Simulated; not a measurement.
Species: fluoro(trihydroxy)silane, sum formula H$_{3}$SiO$_{3}$F (charge 0, singlet). SMILES: O[Si](O)(O)F

Atoms: Si1, F2, O3, O4, O5, H6, H7, H8. Bonds: Si1-F2, Si1-O3, Si1-O4, Si1-O5, O3-H6, O4-H7, O5-H8.

Optimised bond lengths (Å) and angles (degrees) at several levels: SVWN5/def2-TZVP with the program; PBE/def2-TZVP with the program; r2SCAN/def2-TZVP with the program; PBE0/def2-TZVP with the program; wB97X-V/def2-TZVP with the program.

```json
[
 {"coordinate": "Si1-F2", "SVWN5/def2-TZVP": "1.594", "PBE/def2-TZVP": "1.615", "r2SCAN/def2-TZVP": "1.596", "PBE0/def2-TZVP": "1.594", "wB97X-V/def2-TZVP": "1.599"},
 {"coordinate": "Si1-O3", "SVWN5/def2-TZVP": "1.615", "PBE/def2-TZVP": "1.637", "r2SCAN/def2-TZVP": "1.621", "PBE0/def2-TZVP": "1.619", "wB97X-V/def2-TZVP": "1.623"},
 {"coordinate": "O3-H6", "SVWN5/def2-TZVP": "0.970", "PBE/def2-TZVP": "0.969", "r2SCAN/def2-TZVP": "0.961", "PBE0/def2-TZVP": "0.958", "wB97X-V/def2-TZVP": "0.959"},
 {"coordinate": "F2-Si1-O3", "SVWN5/def2-TZVP": "109.1", "PBE/def2-TZVP": "109.3", "r2SCAN/def2-TZVP": "109.1", "PBE0/def2-TZVP": "109.0", "wB97X-V/def2-TZVP": "109.0"},
 {"coordinate": "O3-Si1-O4", "SVWN5/def2-TZVP": "109.8", "PBE/def2-TZVP": "109.7", "r2SCAN/def2-TZVP": "109.8", "PBE0/def2-TZVP": "109.9", "wB97X-V/def2-TZVP": "110.0"},
 {"coordinate": "Si1-O3-H6", "SVWN5/def2-TZVP": "118.9", "PBE/def2-TZVP": "117.0", "r2SCAN/def2-TZVP": "118.3", "PBE0/def2-TZVP": "118.5", "wB97X-V/def2-TZVP": "118.8"}
]
```
